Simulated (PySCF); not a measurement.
Order these species by their calculated properties.

Species are written as SMILES; each is one conformer at its optimised geometry, gas phase, non-relativistic unless stated; the electronic structure was computed with PySCF and density fitting.

Dipoles, sizes and rotational constants follow the conformer. The torsions of the flexible species, by atom-mapped SMILES:
- `[SiH3:1][SiH2:2][CH:3]1[CH:4]=[CH:5]1`: Si1–Si2–C3–C4 -28°
- `[CH3:1]/[CH:2]=[CH:3]/[CH2:4][C:5]#[N:6]`: C2–C3–C4–C5 118°
- `[CH2:1]=[N:2][C@:3]12[CH2:4][C@H:5]1[CH2:6]2`: C1–N2–C3–C4 -177°
- `[H]/[N:2]=[CH:3]/[C@:4]12[CH2:5][C@H:6]1[CH2:7]2`: N2–C3–C4–C5 176°
- `[N:1]#[C:2][CH2:3][P:4]([SiH3:5])[CH2:6][PH2:7]`: C2–C3–P4–Si5 -45°, C3–P4–C6–P7 71°, H–P7–C6–P4 70°, H–P7–C6–P4 163°
- `[CH2:1]=[CH:2][C:3](=[NH:4])[CH:5]=[CH2:6]`: C1–C2–C3–N4 0°, C2–C3–C5–C6 180°
- `[H]/[P:4]=[P:3]\[CH:2]=[CH2:1]`: C1–C2–P3–P4 180°
- `[CH2:1]=[N:2][C@H:3]1[CH2:4][C:5]1=[CH2:6]`: C1–N2–C3–C4 152°

The conformers of `C=C1CCC[C@@H]1F` and `CC1=C(F)CCC1` aren't listed.

Task: Rank by dipole moment, lowest first (B3LYP/def2-SVPD at GFN2-xTB geometries).
A. `C/C=C/CC#N`
B. `C=N[C@]12C[C@H]1C2`
C. `[H]/N=C/[C@]12C[C@H]1C2`
D. `N#CCP([SiH3])CP`
E. `[SiH3][SiH2]C1C=C1`

Result: E (1.21 D), B (1.37 D), C (1.99 D), D (2.75 D), A (4.30 D).

Task: Rank by HOMO–LUMO gap, lowest first (B3LYP/def2-SVPD at GFN2-xTB geometries).
A. `[H]/N=C/[C@]12C[C@H]1C2`
B. `C/C=C/CC#N`
C. `C=N[C@]12C[C@H]1C2`
D. `C=C1CCC[C@@H]1F`

Result: C (5.68 eV), A (6.10 eV), D (6.64 eV), B (7.18 eV).

Task: Rank by HOMO energy, lowest first (B3LYP/def2-SVPD at GFN2-xTB geometries).
A. `CC1=C(F)CCC1`
B. `[H]/P=P\C=C`
C. `N=C(C=C)C=C`
D. `[H]/N=C/[C@]12C[C@H]1C2`
E. `C/C=C/CC#N`
F. `C=N[C@]12C[C@H]1C2`

Result: E (-7.57 eV), C (-7.08 eV), B (-6.89 eV), D (-6.77 eV), F (-6.55 eV), A (-6.41 eV).

Task: Give the two extremes of that set in hartree.

Result: `C/C=C/CC#N`: -0.278 Eh; `CC1=C(F)CCC1`: -0.235 Eh.

Task: Rank by lowest singlet excitation, lowest first (TDDFT B3LYP/def2-SVPD at GFN2-xTB geometries).
A. `[SiH3][SiH2]C1C=C1`
B. `C=N[C@]12C[C@H]1C2`
C. `N#CC/C=C/C`
D. `[H]/P=P\C=C`
E. `C1CC(=C(C)C1)F`
F. `N#CCP([SiH3])CP`
G. `C=C1CCC[C@@H]1F`
H. `[H]/N=C/[C@]12C[C@H]1C2`

Result: D (3.51 eV), B (4.62 eV), H (5.02 eV), A (5.25 eV), F (5.46 eV), E (5.85 eV), G (6.40 eV), C (6.78 eV).

Task: Rank by electronic spatial extent ⟨r²⟩ about the centre of nuclear charge, highest first (B3LYP/def2-SVPD at GFN2-xTB geometries).
A. `C=C1[C@H](C1)N=C`
B. `[H]/N=C/[C@]12C[C@H]1C2`
C. `C=CC(=N)C=C`
D. `C/C=C/CC#N`

Result: D (812 bohr²), C (658 bohr²), A (624 bohr²), B (540 bohr²).

Task: Give the two extremes of that set in Å².

Result: `[H]/N=C/[C@]12C[C@H]1C2`: 151 Å²; `C/C=C/CC#N`: 227 Å².

Task: Rank by static isotropic polarisability, lowest first (B3LYP/def2-SVPD at GFN2-xTB geometries).
A. `[SiH3][SiH2]C1C=C1`
B. `[H]/P=P\C=C`
C. `C/C=C/CC#N`
D. `CC1=C(F)CCC1`
E. `[C@H]12[C@](N=C)(C1)C2`
F. `P([SiH3])(CC#N)CP`

Result: C (65.1 au), E (67.6 au), D (70.1 au), B (82.7 au), A (89.2 au), F (119.7 au).

Cost: 10 timed runs behind this (TDDFT B3LYP/def2-SVPD; inputs of 8 to 16 atoms) needed 7.8 s to 2.1 min of wall time each (median 32 s), on one thread of Arm Neoverse N1 or Intel Xeon Platinum 8488C (where recorded). Some hosts were shared with other jobs, which can slow a run.
